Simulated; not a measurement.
The first iterations of a band of CH4 + Cl3HSi (10 atoms, charge 0, multiplicity 1).

Method: RKS PBE-D4/def2-SVP.

- movable images: 7
- climbing image: yes
- spring: 5.0 eV/Å²
- optimiser: quadratic models (default)
- start path: through a guess of the saddle point
- force threshold: 0.03 eV/Å
- iteration limit: 60
- end points: relaxed

First end point:

```xyz
10
Properties=species:S:1:pos:R:3
Si -1.296 1.301 0.401
H -1.625 -0.070 0.879
Cl -1.095 1.297 -1.650
Cl -2.810 2.596 0.928
Cl 0.466 1.938 1.260
H 0.271 -1.589 -0.802
C 1.272 -1.414 -0.363
H 1.730 -0.532 -0.848
H 1.908 -2.303 -0.530
H 1.178 -1.225 0.723
```

Last end point:

```xyz
10
Properties=species:S:1:pos:R:3
Si -0.008 1.074 0.267
H -1.911 -1.481 -1.243
Cl -0.864 1.300 -1.608
Cl -1.524 0.806 1.647
Cl 1.000 2.825 0.720
H -2.047 -2.154 -0.895
C 1.160 -0.372 0.277
H 1.963 -0.214 -0.470
H 0.611 -1.301 0.026
H 1.618 -0.483 1.280
```

| iteration | highest image above the first end (eV) | largest band force component (eV/Å) |
| --- | --- | --- |
| 1 | 5.093 | 7.819 |
| 2 | 2.635 | 2.331 |
| 3 | 2.602 | 2.725 |
| 4 | 2.736 | 0.620 |
| 5 | 2.977 | 1.640 |
| 6 | 3.124 | 1.037 |
| 7 | 3.033 | 0.732 |
| 8 | 3.003 | 0.313 |
| 9 | 2.979 | 0.315 |
| 10 | 2.963 | 0.243 |
| 11 | 2.951 | 0.161 |

Task: Does the band converge within its limit, and where does its top end?

Result: It converged. It ended after 33 iterations with the highest image 2.909 eV above the first end. Neighbouring images differ by up to 2.4 eV, so the band resolves the path poorly. A vibrational analysis at the climbing image gives one clearly imaginary mode, 1281i cm⁻¹: a first-order saddle point. The orbitals stay closed-shell, which can raise the energy where a bond breaks towards radicals; this wasn't checked here.

Time of the run: 8.4 min on 2 threads of Arm Neoverse V1, with other jobs on the host, peak memory 0.16 GiB.
